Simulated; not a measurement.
The thorium ion Th79+, 11 electrons, occupied as [Ne] 3s1. Calculated with a radial shooting solver on a logarithmic mesh with Libxc functionals: scalar-relativistic Kohn-Sham, PBEsol, spin-polarised, spherical densities, finite nucleus; open shells are filled with parallel spins first (spin-orbit coupling, left out, can overturn this in heavy ions); Fermi nuclear charge, rms radius 5.7848 fm.

Normalised radial functions P(r) = r R(r), r in bohr:

r,1s up
0.001054,2.9729
0.001308,3.4229
0.001611,3.8997
0.001999,4.4350
0.002481,5.0012
0.003079,5.5810
0.003791,6.1276
0.004705,6.6470
0.005839,7.0697
0.00719,7.3316
0.008923,7.3922
0.01107,7.1810
0.01363,6.6863
0.01692,5.8717
0.021,4.8065
0.02607,3.6066
0.03209,2.4709
0.03983,1.4643
0.04943,0.7364
0.06086,0.3136
0.07554,0.1010
0.09375,0.0239
0.1154,0.0041
0.1433,0.0004
0.1778,0.0000
0.2207,0.0000
0.2717,0.0000
0.3372,0.0000
0.4185,0.0000

1s up: eigenvalue -117782 eV, 0 radial nodes, <r> = 0.0141 bohr, 90 % of the charge inside 0.0260 bohr.

Time and hardware: the run behind this took 0.09 s (wall time) on one thread (processor not recorded).
